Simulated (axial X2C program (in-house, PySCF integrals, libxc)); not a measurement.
## AtO⁺ along the bond: PBEsol, 2c

Calculated with an axial X2C code built on PySCF integrals. Two-component (2c) means X2C with spin–orbit coupling and atomic mean-field two-electron Coulomb and Gaunt terms. Basis: At dyall-cv3z [12s14p10d5f1g], O dyall-av3z [7s6p3d2f] (cores contracted in-house); Gaussian nuclei, density fitting, unrestricted open shells. Masses: At 209.987 u, O 15.995 u.

State: Ω = 0 (closed shell). Dipoles are positive if O is the positive end and refer to the centre of mass.

Results along the bond:

```csv
R (Å),μ (D),HOMO (eV),LUMO (eV)
1.645,-2.383,-13.18,-12.04
1.721,-2.502,-13.28,-12.18
1.778,-2.564,-13.35,-12.27
1.834,-2.605,-13.41,-12.37
1.891,-2.629,-13.46,-12.46
1.957,-2.638,-13.50,-12.56
2.023,-2.629,-13.53,-12.65
2.108,-2.596,-13.56,-12.75
2.212,-2.530,-13.57,-12.86
2.364,-2.398,-13.55,-12.99
```

The state is one determinant whose occupation by symmetry is held fixed; it was picked as the lowest of a PBE0 search that is not exhaustive. Closed shells are restricted here (equal orbitals for both partners); the stretched side of such a curve lies too high. Other states lie close and PBE0, whose exact exchange favours high spin, may order them wrongly; the determinant shown need not be the ground state. The nearest other 2c determinant of the search, Ω = 1, lies 0.18 eV up at the distance of the search. The 2c closed shell (π1/2)² is the Ω = 0⁺ component of the spin-free π² triplet, mixed with the ¹Σ⁺ state; no single spin-free determinant represents it.

Timing: the calculation behind this (2 atoms in its input) needed 4 s (wall time) on one thread of AMD EPYC 9R45 (Zen 5). The host was shared, so the time is rough.
